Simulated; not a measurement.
`Cl[Si]1(Cl)CC1`. Charge 0, multiplicity 1.

Z-matrix (Å, degrees):
```
Si
Cl 1 2.031
C 1 1.813 2 120.8
Cl 1 2.031 2 110.6 3 149.4
C 1 1.813 2 120.8 3 -61.3
H 3 1.086 1 120.3 2 -1.3
H 3 1.086 1 120.2 2 147.6
H 5 1.086 1 120.3 2 -147.6
H 5 1.086 1 120.2 2 1.3
```

Problem. What are the harmonic wavenumbers in cm⁻¹ at PBE0-D4/def2-TZVP (finite differences of forces, unscaled)? (An estimate is asked.)

Solution. Computed: 166, 175, 175, 240, 437, 575, 586, 708, 718, 741, 877, 960, 1001, 1036, 1178, 1404, 1419, 3134, 3136, 3209, 3223.

Problem. Is this a minimum?

Solution. Yes, all 21 modes are real.

Problem. Give the ideal-gas thermochemistry at 298.15 K and 1 bar (rigid rotor, harmonic oscillator; point group C2v, symmetry number 2).

Solution. Zero-point energy 150.1 kJ/mol; H(298) − E = 169.1 kJ/mol; entropy 331.9 J/(mol·K), of which translation 169.3, rotation 111.5, vibration 51.1; G(298) − E = 70.2 kJ/mol.

Problem. And at 400, 500, 600, 800 and 1000 K?

Solution. 
| T (K) | H − E (kJ/mol) | S (J/mol/K) | G − E (kJ/mol) |
| --- | --- | --- | --- |
| 400 | 180.1 | 363.3 | 34.7 |
| 500 | 192.4 | 390.9 | -3.0 |
| 600 | 206.1 | 415.7 | -43.4 |
| 800 | 235.9 | 458.5 | -130.9 |
| 1000 | 268.3 | 494.6 | -226.3 |

Problem. Rotational constants (cm⁻¹)?

Solution. 0.09015, 0.07576, 0.046.

Wall-clock times of runs on this molecule (9 atoms): PBE0-D4/def2-TZVP relaxation, 29 s; PBE0-D4/def2-TZVP vibrational analysis, 2.7 min. They ran on 4 threads of Arm Neoverse V1. The hosts were shared, and the program was a development build.
